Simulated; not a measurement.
Consider the formal exchange of groups at the Si–N bond: `N[SiH]1[SiH2]O[SiH2]1` + CH₄ → `C[SiH]1[SiH2]O[SiH2]1` + NH₃.

Gas-phase electronic energies from the program, PBE0-D4/def2-TZVP geometries. CBS: MP2 limit from def2 TZ/QZ plus the TZ coupled-cluster correction, frozen cores. This one scheme is used for every species. Functionals use def2-TZVPP. B3LYP here is the variant with VWN-RPA as its local correlation; programs differ in this. Each species was taken in one conformer, which may not be the lowest.

Question: Is it downhill or uphill in electronic energy at CCSD(T)/CBS, and by how much? (An estimate is asked.)

Answer: the program gave: Uphill: ΔE = +42.4 kJ/mol.

Question: What do these levels give: PBE-D4, PBE0-D4, ωB97X-V, B2PLYP, PBE, r2SCAN, B3LYP, MP2/def2-TZVPP, CCSD/def2-TZVPP, HF/CBS(def2), MP2/CBS(def2), CCSD/CBS(def2)? (An estimate is asked.)

Answer: Computed: PBE-D4 40.0, PBE0-D4 40.3, ωB97X-V 43.9, B2PLYP 47.5, PBE 40.9, r2SCAN 44.8, B3LYP 49.3, MP2/def2-TZVPP 42.6, CCSD/def2-TZVPP 43.1, HF/CBS(def2) 54.3, MP2/CBS(def2) 43.3, CCSD/CBS(def2) 43.8 kJ/mol.

Largest T1 diagnostic among the species: 0.013.

In def2-TZVPP, CCSD(T) changes the Hartree–Fock value by −11.8 kJ/mol (the triples alone add −1.4 kJ/mol) and MP2 changes it by −11.0 kJ/mol.

Wall-clock times of runs on species here (4 to 13 atoms): PBE-D4/def2-TZVPP single point (4 runs), 0.3 to 3.6 s each; CCSD(T)/def2-TZVPP single point (4 runs), 0.55 s to 4.9 min each. They ran on 2 to 4 threads of AMD EPYC 7R13 or Arm Neoverse V1 (where recorded). Some hosts were shared with other jobs. The program was a development build.
